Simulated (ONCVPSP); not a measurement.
**Varying the ONCV potential for thorium**

Base potential:

| Quantity | Value |
| --- | --- |
| Element | thorium |
| Generator | ONCVPSP 4.0.1 |
| Type | optimised norm-conserving Vanderbilt (ONCV) |
| Functional | PBE |
| Relativity | scalar-relativistic |
| Frozen core | [Xe] 4f14 5d10 |
| Valence charge | 12 |
| Reference configuration | 6s2 6p6 6d2.5 7s1.5 |
| Partial waves | 6s+7s: rc 2.45 bohr, ncon 4, nbas 7, qcut 4.7 1/bohr, 2 projectors; 6p: rc 2.70 bohr, ncon 4, nbas 7, qcut 4.3 1/bohr, 2 projectors, debl 2.6 Ha; 6d: rc 4.00 bohr, ncon 4, nbas 9, qcut 3.6 1/bohr, 1 projector; f scattering state at 0.32 Ha: rc 4.25 bohr, ncon 5, nbas 8, qcut 2.5 1/bohr, 3 projectors, debl 3.5 Ha |
| Local potential | polynomial inside 2.30 bohr (lpopt 5, dvloc0 0 Ha) |
| Core correction | none |

In the f channel the program set the typed energies aside and used -0.121, 3.379, 6.879 Ha.

All-electron outer shells of the reference configuration (PBE, scalar-relativistic, ld1.x):

| shell | level (eV) | outermost node (bohr) | outermost maximum (bohr) |
| --- | --- | --- | --- |
| 6s | -45.35 | 0.81 | 1.42 |
| 6p | -22.85 | 0.93 | 1.67 |
| 7s | -4.21 | 1.82 | 3.53 |
| 6d | -2.79 | 1.13 | 2.43 |

Cutoffs, loose and tight: the cutoffs (Ha) at which the residual kinetic energy of the hardest occupied pseudo-wave falls to 1 and 0.1 mHa per electron. They do not see the model core or the augmentation charge, which bear on the density cutoff. Test errors are all-electron minus pseudo excitation energies from the reference, over the configurations 6s2 6p6 6d2 7s2; 6s2 6p6 6d2 7s1; 6s2 6p6 6d2 7s0; 6s2 6p6 6d3 7s1. A dash means not determined; rows that change the core or the reference have their own tests.

For the base: The cutoffs count occupied waves only; projector 3 of the f channel, the hardest unoccupied one, needs 22 Ha at the loose tolerance.

A true bound ghost makes a file unfit for plane-wave use even where its test errors are small: the radial tests pick states by their node count and pass the ghost by.

| change | outcome | cutoff, loose | cutoff, tight | bound ghosts | GHOST(+) flags above zero | largest test error (meV) |
| --- | --- | --- | --- | --- | --- | --- |
| base | generated, projector energies reset by the program | 8.4 Ha | 10 Ha | none | f | -4.8 |
| all radii scaled by about 0.79 (s 1.94, p 2.14, d 3.18, f 3.38 bohr); local potential polynomial inside 1.82 bohr (lpopt 5, dvloc0 0 Ha) | generated, projector energies reset by the program | 13 Ha | 30 Ha | none | s, p, f | -2.6 |
| all radii scaled by about 0.85 (s 2.08, p 2.30, d 3.40, f 3.62 bohr); local potential polynomial inside 1.96 bohr (lpopt 5, dvloc0 0 Ha) | generated, projector energies reset by the program | 10 Ha | 24 Ha | none | s, p | -2.7 |
| all radii scaled by about 0.96 (s 2.34, p 2.58, d 3.84, f 4.08 bohr); local potential polynomial inside 2.20 bohr (lpopt 5, dvloc0 0 Ha) | generated, projector energies reset by the program | 8.8 Ha | 11 Ha | none | s | -3.3 |
| all radii scaled by about 1.07 (s 2.62, p 2.88, d 4.26, f 4.52 bohr); local potential polynomial inside 2.46 bohr (lpopt 5, dvloc0 0 Ha) | generated, projector energies reset by the program | 7.6 Ha | 9.4 Ha | none | s, f | -8.2 |
| all radii scaled by about 1.14 (s 2.80, p 3.08, d 4.56, f 4.84 bohr); local potential polynomial inside 2.62 bohr (lpopt 5, dvloc0 0 Ha) | generated, projector energies reset by the program | 6.9 Ha | 8.8 Ha | none | f | -12 |
| all radii scaled by about 1.25 (s 3.08, p 3.38, d 5.02, f 5.32 bohr); local potential polynomial inside 2.88 bohr (lpopt 5, dvloc0 0 Ha) | generated, projector energies reset by the program | 6.1 Ha | 8.1 Ha | none | f | -23 |
| all radii scaled by about 1.33 (s 3.24, p 3.58, d 5.30, f 5.64 bohr); local potential polynomial inside 3.04 bohr (lpopt 5, dvloc0 0 Ha) | generated, projector energies reset by the program | 5.4 Ha | 7.5 Ha | d | f | -243 |

Reading the sweep of the scale of all radii (base = 1) (base included, trends over the rows without a ghost): The loose cutoff falls from 13 Ha at 0.79 to 6.1 Ha at 1.25. A larger radius leaves more room for a smooth pseudo-wave, so fewer plane waves are needed; a smaller one forces it to follow the all-electron wave where it bends sharply. The median size of the test errors (rows with all tests solved) rises from 0.6 meV at 0.79 to 1.9 meV at 1.25. More of the atom is replaced by a form fitted at one configuration, so other configurations suffer as the radius grows. Bound ghosts are found at 1.33.

Cost: 7 timed runs behind this needed 5.6 to 7.2 s of wall time each (median 6.3 s), on one thread (processor not recorded).
